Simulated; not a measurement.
Species: neutral tennessine. Configuration: [Rn] 5f14 6d9 7s2 7p5 7d1 (a chosen configuration; the ground configuration is not known). Method: Dirac Kohn-Sham, PBE, spin-unpolarised, spherical densities, point nucleus; open shells fill j = l - 1/2 first; computed with a radial shooting solver on a logarithmic mesh with Libxc functionals.

X-ray form factor f0, the Fourier transform of the density (f0(0) = 117):

sin(theta)/lambda (1/angstrom)  f0 (electrons)
0.05                                   114.812
0.1                                    110.509
0.15                                   105.238
0.2                                     99.708
0.25                                    94.346
0.3                                     89.302
0.4                                     80.257
0.5                                     72.495
0.6                                     65.833
0.8                                     55.161
1                                       47.202
1.25                                    39.958
1.5                                     34.666
2                                       26.872

Timing: the run behind this needed 0.27 s on one thread (processor not recorded).
